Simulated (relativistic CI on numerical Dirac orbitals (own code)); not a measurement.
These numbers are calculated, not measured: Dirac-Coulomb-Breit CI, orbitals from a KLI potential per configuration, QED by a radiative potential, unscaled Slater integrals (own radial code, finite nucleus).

Configuration list (outside the closed core [Kr] 4d10): 4f14.5s2.5p6, 4f14.5s2.5p5.5d, 4f14.5s.5p6.5d, 4f14.5s2.5p5.5f, 4f14.5s.5p6.5f, 4f14.5s2.5p5.5g, 4f14.5s2.5p5.6s, 4f14.5s.5p6.5g, 4f14.5s2.5p5.6p, 4f13.5s2.5p6.5d, 4f14.5s2.5p5.6d, 4f14.5s.5p6.6s, 4f14.5s.5p6.6p, 4f14.5s2.5p5.7s, 4f14.5s2.5p5.6f, 4f13.5s2.5p6.6s, 4f14.5p6.5d2, 4f14.5p5.5d3, 4f14.5p5.5d2.5f, 4f14.5p5.5d2.5g, 4f14.5p5.5d2.6s, 4f14.5p6.5f2, 4f14.5p5.5d.5f2, 4f14.5p5.5f3, 4f14.5p5.5f2.5g, 4f14.5p5.5f2.6s, 4f14.5p6.5g2, 4f14.5p5.5d.5g2, 4f14.5p5.5f.5g2, 4f14.5p5.5g3, 4f14.5p5.5g2.6s. Double excitations out of closed p, d and f shells are left out; levels of such configurations are missing from the list, as are those of other unlisted configurations, and high levels can miss mixing partners. These lack a partner that the ground configuration has and come out too high: 4f14.5s2.5p5.6p, 4f13.5s2.5p6.5d, 4f14.5s2.5p5.6d, 4f14.5s2.5p5.7s, 4f14.5s2.5p5.6f.

At this charge energies of transitions that change n are usually good to better than 1 %, and those within a shell (Δn = 0) to a few per cent.

Outline of the computed level scheme of Ra XXI. Lowest level of each configuration: 4f14.5s2.5p6 1S_0 at 0.000 eV; 4f14.5s2.5p5.5d 3P°_0 at 83.582 eV; 4f14.5s.5p6.5d 3D_1 at 191.785 eV; 4f14.5s2.5p5.6s 3P°_2 at 193.650 eV; 4f14.5s2.5p5.5f 3G_4 at 204.726 eV; 4f14.5s2.5p5.6p 3P_1 at 219.119 eV; 4f13.5s2.5p6.5d 3P°_2 at 251.385 eV.

Some strong electric-dipole decays among the lowest 45 levels: 4f14.5s2.5p5.5d 1P°_1 → 4f14.5s2.5p6 1S_0 (1.5e+12 s⁻¹); 4f14.5s2.5p5.5f 3D_1 → 4f14.5s2.5p5.5d 3P°_1 (5.3e+11 s⁻¹); 4f14.5s2.5p5.5f 3D_3 → 4f14.5s2.5p5.5d 3P°_2 (5.2e+11 s⁻¹); 4f14.5s2.5p5.6s 1P°_1 → 4f14.5s2.5p6 1S_0 (5.0e+11 s⁻¹); 4f14.5s2.5p5.5f 3G_3 → 4f14.5s2.5p5.5d 3F°_2 (4.9e+11 s⁻¹); 4f14.5s2.5p5.5f 3G_4 → 4f14.5s2.5p5.5d 3F°_3 (4.8e+11 s⁻¹); 4f14.5s2.5p5.5f 3G_4 → 4f14.5s2.5p5.5d 3F°_3 (4.6e+11 s⁻¹); 4f14.5s2.5p5.5f 3G_5 → 4f14.5s2.5p5.5d 3F°_4 (4.6e+11 s⁻¹).

LS names give the leading component of a level, which can be under half, so a name can repeat, a term be missing and a line seem to break the LS rules.

The calculation behind this took 7.2 s of wall time on one thread of Arm Neoverse V2. The host was shared, so the time is rough.
